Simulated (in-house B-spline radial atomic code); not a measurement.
Checks on a self-consistent run for the americium ion Am⁸⁺, [Xe] 4f14 5d10 5f2 6s2 6p4 9g1. Method: Dirac-Hartree-Fock, average of configuration, Fermi nucleus of rms radius 5.9048 fm. Calculated with an all-electron radial atomic-structure program (B-spline basis).

```json
{"orbital": "1s1/2", "q": "2", "ε (Eh)": "-4632.09181", "<1/r>": "129.763", "<r²>": "0.000239039", "small-component weight": "0.13722"}
{"orbital": "2s1/2", "q": "2", "ε (Eh)": "-887.08979", "<1/r>": "33.0569", "<r²>": "0.00349988", "small-component weight": "0.032569"}
{"orbital": "2p1/2", "q": "2", "ε (Eh)": "-855.61363", "<1/r>": "32.9947", "<r²>": "0.00239883", "small-component weight": "0.032717"}
{"orbital": "2p3/2", "q": "4", "ε (Eh)": "-690.28099", "<1/r>": "23.6413", "<r²>": "0.00355708", "small-component weight": "0.027304"}
{"orbital": "3s1/2", "q": "2", "ε (Eh)": "-233.29446", "<1/r>": "11.9966", "<r²>": "0.022627", "small-component weight": "0.011252"}
{"orbital": "3p1/2", "q": "2", "ε (Eh)": "-218.96570", "<1/r>": "11.8956", "<r²>": "0.0202937", "small-component weight": "0.011204"}
{"orbital": "3p3/2", "q": "4", "ε (Eh)": "-180.17364", "<1/r>": "9.42797", "<r²>": "0.026339", "small-component weight": "0.009629"}
{"orbital": "3d3/2", "q": "4", "ε (Eh)": "-157.76574", "<1/r>": "9.31065", "<r²>": "0.0197388", "small-component weight": "0.0094834"}
{"orbital": "3d5/2", "q": "6", "ε (Eh)": "-150.09778", "<1/r>": "8.82836", "<r²>": "0.0213393", "small-component weight": "0.0090933"}
{"orbital": "4s1/2", "q": "2", "ε (Eh)": "-66.03421", "<1/r>": "5.13625", "<r²>": "0.104097", "small-component weight": "0.004114"}
{"orbital": "4p1/2", "q": "2", "ε (Eh)": "-59.46258", "<1/r>": "5.02542", "<r²>": "0.103532", "small-component weight": "0.0040139"}
{"orbital": "4p3/2", "q": "4", "ε (Eh)": "-49.05002", "<1/r>": "4.20483", "<r²>": "0.129263", "small-component weight": "0.0034496"}
{"orbital": "4d3/2", "q": "4", "ε (Eh)": "-38.60643", "<1/r>": "4.02161", "<r²>": "0.127665", "small-component weight": "0.0032253"}
{"orbital": "4d5/2", "q": "6", "ε (Eh)": "-36.69933", "<1/r>": "3.85294", "<r²>": "0.135785", "small-component weight": "0.0030815"}
{"orbital": "5s1/2", "q": "2", "ε (Eh)": "-19.25169", "<1/r>": "2.28664", "<r²>": "0.439265", "small-component weight": "0.001339"}
{"orbital": "5p1/2", "q": "2", "ε (Eh)": "-16.52374", "<1/r>": "2.17726", "<r²>": "0.473611", "small-component weight": "0.0012457"}
{"orbital": "5p3/2", "q": "4", "ε (Eh)": "-13.93723", "<1/r>": "1.88213", "<r²>": "0.584541", "small-component weight": "0.0010556"}
{"orbital": "4f5/2", "q": "6", "ε (Eh)": "-22.92408", "<1/r>": "3.58551", "<r²>": "0.127212", "small-component weight": "0.0027171"}
{"orbital": "4f7/2", "q": "8", "ε (Eh)": "-22.42021", "<1/r>": "3.52242", "<r²>": "0.131098", "small-component weight": "0.0026578"}
{"orbital": "5d3/2", "q": "4", "ε (Eh)": "-9.76860", "<1/r>": "1.68075", "<r²>": "0.706528", "small-component weight": "0.00087374"}
{"orbital": "5d5/2", "q": "6", "ε (Eh)": "-9.36458", "<1/r>": "1.61796", "<r²>": "0.75054", "small-component weight": "0.00082766"}
{"orbital": "5f5/2", "q": "0.85714", "ε (Eh)": "-5.00648", "<1/r>": "1.25068", "<r²>": "1.20671", "small-component weight": "0.00052412"}
{"orbital": "5f7/2", "q": "1.1429", "ε (Eh)": "-4.94916", "<1/r>": "1.23106", "<r²>": "1.23942", "small-component weight": "0.00051085"}
{"orbital": "6s1/2", "q": "2", "ε (Eh)": "-6.55630", "<1/r>": "1.05643", "<r²>": "1.8099", "small-component weight": "0.00040459"}
{"orbital": "6p1/2", "q": "1.3333", "ε (Eh)": "-5.60589", "<1/r>": "0.984716", "<r²>": "2.06298", "small-component weight": "0.00036322"}
{"orbital": "6p3/2", "q": "2.6667", "ε (Eh)": "-4.98580", "<1/r>": "0.872092", "<r²>": "2.50042", "small-component weight": "0.00030666"}
{"orbital": "9g7/2", "q": "0.44444", "ε (Eh)": "-0.53648", "<1/r>": "0.135265", "<r²>": "146.659", "small-component weight": "2.1255e-05"}
{"orbital": "9g9/2", "q": "0.55556", "ε (Eh)": "-0.53657", "<1/r>": "0.135145", "<r²>": "146.628", "small-component weight": "2.1214e-05"}
```

Electron-electron repulsion V_ee = 10390.1342 hartree.

Question: What total energy follows from the eigenvalues?

Answer: The eigenvalues count the repulsion twice, so E = Σqε - V_ee = -20073.229 - 10390.134 = -30463.363 hartree; the run printed -30463.363.

Question: Does the Dirac virial theorem hold?

Answer: For a point nucleus E = -2c²Σq·w, with w the small-component weight. Here Σq·w = 0.81017 and c = 137.0360, so the ratio E/(-2c²Σq·w) is 1.001151; the finite nucleus accounts for the departure from 1.

Question: What diamagnetic shielding (Lamb formula) and susceptibility (Langevin formula) do the radii give?

Answer: σ = (α²/3)Σq<1/r> = 829.195/(3·137.036²) = 14719 ppm, and χ = -0.79199×10⁻⁶·Σq<r²> = -141.1×10⁻⁶ cm³/mol with Σq<r²> = 178.12 bohr². Both are non-relativistic formulas without the paramagnetism of open shells; for so heavy an element the full relativistic shielding is larger by tens of per cent.

The calculation behind this took 1.4 s (wall time) on one thread (processor not recorded).
